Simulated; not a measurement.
Results of a calculation; reference values are marked as such.
All-electron atom: Sg in [Rn] 5f14 6d4 7s2. Code: a radial shooting solver on a logarithmic mesh with Libxc functionals. Model: Dirac Kohn-Sham, PBE, spin-unpolarised, spherical densities, finite nucleus; open shells fill j = l - 1/2 first; Fermi nuclear charge, rms radius 5.97 fm (estimated from 0.836 A^(1/3) + 0.57 fm).

Normalised radial functions P(r) = r R(r) (large component), r in bohr:

| r | 6s1/2 |
|---|---|
| 0.002288 | 0.1603 |
| 0.002685 | 0.1662 |
| 0.00315 | 0.1697 |
| 0.003697 | 0.1703 |
| 0.004304 | 0.1671 |
| 0.005051 | 0.1589 |
| 0.005927 | 0.1446 |
| 0.006956 | 0.1231 |
| 0.008097 | 0.0954 |
| 0.009502 | 0.0579 |
| 0.01115 | 0.0122 |
| 0.01309 | -0.0405 |
| 0.01523 | -0.0945 |
| 0.01788 | -0.1511 |
| 0.02098 | -0.2009 |
| 0.02462 | -0.2353 |
| 0.02866 | -0.2450 |
| 0.03363 | -0.2220 |
| 0.03947 | -0.1591 |
| 0.04632 | -0.0569 |
| 0.05392 | 0.0665 |
| 0.06328 | 0.2012 |
| 0.07426 | 0.3061 |
| 0.08714 | 0.3412 |
| 0.1014 | 0.2815 |
| 0.119 | 0.1160 |
| 0.1397 | -0.1194 |
| 0.1639 | -0.3466 |
| 0.1909 | -0.4634 |
| 0.224 | -0.4054 |
| 0.2628 | -0.1497 |
| 0.3084 | 0.2211 |
| 0.3591 | 0.5351 |
| 0.4214 | 0.6637 |
| 0.4945 | 0.4937 |
| 0.5803 | 0.0623 |
| 0.6756 | -0.4481 |
| 0.7928 | -0.9064 |
| 0.9303 | -1.1485 |
| 1.092 | -1.1419 |
| 1.271 | -0.9605 |
| 1.492 | -0.6859 |
| 1.75 | -0.4207 |
| 2.054 | -0.2211 |
| 2.391 | -0.1032 |
| 2.806 | -0.0389 |
| 3.293 | -0.0120 |
| 3.864 | -0.0029 |
| 4.499 | -0.0006 |
| 5.279 | -0.0001 |
| 6.195 | 0.0000 |
| 7.27 | 0.0000 |
| 8.464 | 0.0000 |
| 9.932 | 0.0000 |

6s1/2: eigenvalue -88.736 eV, 5 radial nodes at r = 0.0116, 0.0498, 0.129, 0.281, 0.591 bohr, <r> = 1.09 bohr, 90 % of the charge inside 1.54 bohr.

The calculation behind this needed 0.2 s of wall time on one thread (processor not recorded).
